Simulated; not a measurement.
The barium ion Ba+, 55 electrons, occupied as [Kr] 4d10 5s2 5p5 6s2 (not the ground configuration).

Method: scalar-relativistic Kohn-Sham, LDA (Slater exchange, Perdew-Wang correlation), spin-unpolarised, spherical densities, finite nucleus; Fermi nuclear charge, rms radius 4.8378 fm; computed with a radial shooting solver on a logarithmic mesh with Libxc functionals.

Energy parts (eV):
part                      energy
total                 -221177.39
kinetic                233413.85
electron-nucleus      -534751.20
Hartree                 85351.34
exchange-correlation    -5191.37

Orbitals (lengths in bohr, moments of r in powers of bohr; <r^-3> diverges for s and p1/2; r(90%) holds 90 % of the orbital's charge):
| orbital | occ. | eigenvalue (eV) | <r^-3> | r(90%) |
|---|---|---|---|---|
| 1s | 2 | -37228.43 | - | 0.0461 |
| 2s | 2 | -5894.974 | - | 0.170 |
| 2p | 6 | -5290.449 | 7019 | 0.157 |
| 3s | 2 | -1252.663 | - | 0.429 |
| 3p | 6 | -1058.782 | 1379 | 0.435 |
| 3d | 10 | -776.2780 | 189.8 | 0.418 |
| 4s | 2 | -254.2623 | - | 0.970 |
| 4p | 6 | -191.6261 | 290.7 | 1.04 |
| 4d | 10 | -100.6066 | 32.12 | 1.21 |
| 5s | 2 | -43.7157 | - | 2.31 |
| 5p | 5 | -28.2061 | 42.68 | 2.71 |
| 6s | 2 | -9.1558 | - | 5.72 |

The highest occupied level is 6s at -9.156 eV. Summed over all electrons, <r^2> = 74.91 bohr^2, which gives a Langevin (diamagnetic) susceptibility term of -59.3 x 10^-6 cm^3/mol. The density falls to 0.001 e/bohr^3 at r = 5.19 bohr. The electron density at the nucleus is 3.33e+05 e/bohr^3 (large components only).

Time and hardware: the calculation behind this took 0.15 s of wall time on one thread (processor not recorded).
